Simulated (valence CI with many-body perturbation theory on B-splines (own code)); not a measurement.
**Questions on Cf34+**

Level of theory: configuration interaction combined with many-body perturbation theory (CI+MBPT): four valence electrons over a frozen Dirac-Fock core [Kr] 4d10 4f14, radial functions for each j: 9 s, 9 p, 8 d, 6 f, 3 g, 1 h, with the one-electron correlation potential Σ1 (screened to all orders), the two-electron term Σ2, the three-electron term Σ3, Breit, model QED; selected single and double excitations, second order for the rest, scaled by the run's own slope (own B-spline code, finite nucleus).

No measured spectrum was set against this ion. As an estimate, large intervals hold to a few tenths of a per cent, small ones and those within an open d or f shell to about a per cent. The list stops below the first excitations out of the core.

Levels are named by their leading jj configuration (3d3/2^4 stands for four electrons in 3d with j = 3/2), which in mixed levels can hold well under half, so a name can repeat and another be missing.

Rates and lifetimes use the calculated energies. Strong lines usually hold to 10 to 20 %, long lifetimes can be off by a factor of two.

(1) What is the ground level?

(2) Name the longest-lived excited levels whose lifetime is computed, and their main decay.

(3) How well does LS coupling describe the low levels?

(4) What is the ionisation energy?

(5) Where does the other parity begin?

(6) Among levels below 226.48 eV, which E1 lines absorb most strongly from the ground level?

Results:

(1) (5s^2 5p1/2^2) J=0, composition 69 % 5s²5p² ³P + 31 % 5s²5p² ¹S.

(2) (5s^2 5p1/2 5p3/2) J=2 at 107.48 eV lives 909 ns, mostly by E2 to (5s^2 5p1/2^2) J=0; (5s^2 5p1/2 5p3/2) J=1 at 104.58 eV lives 145 ns, mostly by M1 to (5s^2 5p1/2^2) J=0.

(3) Among the lowest 7 levels the leading LS term, summed over configurations, holds 64 % on average. For single configurations the figures are 64 % in LS and 99 % in jj coupling. Terms mix most in the J = 1 level at 193.49 eV, where the leading one holds 34 %.

(4) 1260.6 eV; NIST lists 1250 ± 60 eV (theoretical).

(5) At (5s 5p1/2^2 5p3/2) J=2, 183.87 eV.

(6) to (5s 5p1/2^2 5p3/2) J=1 at 6.408 nm, f = 1.06.

Cost: the run behind this took 85 s on one thread of Intel Xeon Platinum 8559C (Emerald Rapids). The host was shared with other jobs, which can slow a run.
